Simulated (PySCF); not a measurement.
Someone meant to run CASSCF(5,6)/STO-3G in PySCF on C5H11O, doublet, at a GFN2-xTB geometry.

Input for PySCF:
```python
from pyscf import gto, scf, mcscf
import numpy

mol = gto.M(
    atom='''
C    -1.536699   -0.833098    0.529404
C    -0.774221    0.365596   -0.023591
C    -1.641900    1.150691   -1.001977
C     0.533821   -0.094985   -0.726784
C     1.512200   -0.735510    0.175551
O     2.227914    0.007630    1.080407
H    -2.448134   -0.507453    1.026189
H    -1.807583   -1.514131   -0.274815
H    -0.926999   -1.373365    1.249139
H    -0.501724    1.021278    0.811802
H    -2.554431    1.487429   -0.514650
H    -1.916751    0.525178   -1.848778
H    -1.113488    2.024494   -1.378131
H     0.987797    0.789366   -1.190786
H     0.268395   -0.795610   -1.520314
H     1.459263   -1.772749    0.447520
H     2.171144    0.938352    0.833946
''',
    basis='sto-3g',
    charge=0,
    spin=1,
    verbose=3,
)

mf = scf.ROHF(mol)
mf.kernel()
mc = mcscf.CASSCF(mf, 6, 5)
mc.fix_spin_(ss=0.75)
mc.max_cycle_macro = 1
mc.kernel()
occ = numpy.linalg.eigvalsh(mc.fcisolver.make_rdm1(mc.ci, mc.ncas, mc.nelecas))[::-1]
ss = mc.fcisolver.spin_square(mc.ci, mc.ncas, mc.nelecas)[0]
print('natural occupations', occ.round(4), ' <S^2>', round(ss, 4))
```

It wrote (shortened):

```
converged SCF energy = -267.236066440009
CASSCF energy = -267.243123459144
CASCI E = -267.243123459144  E(CI) = -5.95453225362400  S^2 = 0.7500000
natural occupations [1.9978e+00 1.9927e+00 1.0012e+00 7.6000e-03 6.0000e-04 1.0000e-04]  <S^2> 0.75
```

**Question.** What went wrong, and how is it mended?

**Answer.** max_cycle_macro is too small. The orbital optimisation stops after one macro cycle, unconverged, at -267.24312 Eh. The lines shown give no warning ("converged" refers only to the ROHF step), so check `mc.converged`. Mend: leave the default.
```diff
 mc.fix_spin_(ss=0.75)
-mc.max_cycle_macro = 1
 mc.kernel()
```
The mended run converges to -267.28039 Eh.
